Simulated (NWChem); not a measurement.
|  | SMILES | formula | geometry optimised at |
|---|---|---|---|
| A | OB(Cl)Cl | BHOCl2 | PBE0/def2-SVP |
| B | F[Si](F)(F)N=C=O | CF3NOSi | B3LYP/6-31G* (spherical d) |
| C | C(F)=C=C(Cl)Cl | C3HCl2F | PBE0/def2-SVP |
| D | O[SiH]1OCO1 | CH4O3Si | PBE-D3(BJ)/def2-SVP |

Task: Rank by dipole moment, lowest first, as NWChem gives it at B97-2/def2-SVP. Flexible species stand in one conformer each, which need not be the lowest.

Result: B (0.20 D), D (1.03 D), C (1.29 D), A (1.98 D)
